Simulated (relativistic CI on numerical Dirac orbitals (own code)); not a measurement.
Method of calculation: Dirac-Coulomb-Breit CI, orbitals from a KLI potential per configuration, model QED (radiative potential, 1s self-energy scaled to tabulated hydrogen-like ionisation energies), unscaled Slater integrals (own radial code, finite nucleus).

The strongest absorption lines from the ground level of an ion, among the configurations computed and to levels below about 567 eV (vacuum wavelength in Å, gf): 27.179 (0.076), 27.871 (3), 33.712 (0.24).

**Question.** Which ion is it?
A. Fm LIX
B. Ds LXXI
C. Fm LXI
D. Th LI

**Answer.** C. Fm LXI has 40 electrons and the ground level 4s²4p⁶4d⁴ ³P0; the strongest line goes to 4s²4p⁶4d³4f ³D°1. The pattern of lines fixes the number of electrons, and along that sequence the line energies rise steadily with the charge (about as its square where n changes within one kind of shell, about linearly where n is kept but much faster in heavy ions where fine structure, which grows about as Z⁴, sets the gap, and irregularly where shells cross), which fixes Z. Configurations outside the model, such as inner-shell arrays, can give stronger lines. At this charge energies of transitions that change n are usually good to better than 1 %, and those within a shell (Δn = 0) to a few per cent.

LS names give the leading component of a level, which can be under half, so a name can repeat, a term be missing and a line seem to break the LS rules.

The calculation behind this took 1.7 s (wall time) on one thread of Arm Neoverse V1. The host was shared with other jobs.
